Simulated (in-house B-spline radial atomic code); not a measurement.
Orbital energies and mean radii along the 8-electron series, configuration [He] 2s2 2p4. The effective charge is n√(-2ε), a non-relativistic measure. Computed with an all-electron radial atomic-structure program (B-spline basis): non-relativistic Hartree-Fock, average of the configuration, point nuclei.

For ions that NIST doesn't list, the configuration is carried over from the isoelectronic series.

This level leaves out relativity, spin-orbit splitting included, which matters for heavy ions.

```
   ion    Z  energy of 1s (Eh)  mean radius of 1s (bohr)  energy of 2s (Eh)  mean radius of 2s (bohr)  energy of 2p (Eh)  mean radius of 2p (bohr)  effective charge of 1s
Mt101+  109           -5730.83                  0.013835           -1363.26                  0.056443           -1347.55                  0.047401                  107.06
Ds102+  110           -5838.37                  0.013709            -1389.5                  0.055917           -1373.64                  0.046955                  108.06
Rg103+  111                  ?                         ?                  ?                         ?                  ?                         ?                       ?
Cn104+  112           -6056.45                  0.013463           -1442.72                  0.054893           -1426.56                   0.04609                  110.06
Fl106+  114           -6278.53                  0.013225           -1496.94                  0.053907           -1480.49                  0.045255                  112.06
Mc107+  115                  ?                         ?                  ?                         ?                  ?                         ?                       ?
Lv108+  116           -6504.61                  0.012996           -1552.17                  0.052955           -1535.41                   0.04445                  114.06
Ts109+  117           -6619.15                  0.012885           -1580.16                  0.052492           -1563.25                  0.044059                  115.06
Og110+  118           -6734.69                  0.012775           -1608.39                  0.052037           -1591.34                  0.043674                  116.06
```

Q: Fill in the row of Rg103+.

A: energy of 1s (Eh): -5946.91; mean radius of 1s (bohr): 0.013585; energy of 2s (Eh): -1415.98; mean radius of 2s (bohr): 0.0554; energy of 2p (Eh): -1399.98; mean radius of 2p (bohr): 0.046519; effective charge of 1s: 109.06.

Q: Fill in the row of Mc107+.

A: energy of 1s (Eh): -6391.07; mean radius of 1s (bohr): 0.01311; energy of 2s (Eh): -1524.43; mean radius of 2s (bohr): 0.053427; energy of 2p (Eh): -1507.83; mean radius of 2p (bohr): 0.044849; effective charge of 1s: 113.06.

Q: How does the screening of 1s change?

A: Z less the effective charge goes from 1.94 at Z = 109 to 1.94 at Z = 118.

Time and hardware: 9 timed runs behind this took 0.02 to 0.04 s of wall time each (median 0.03 s), on one thread (processor not recorded).
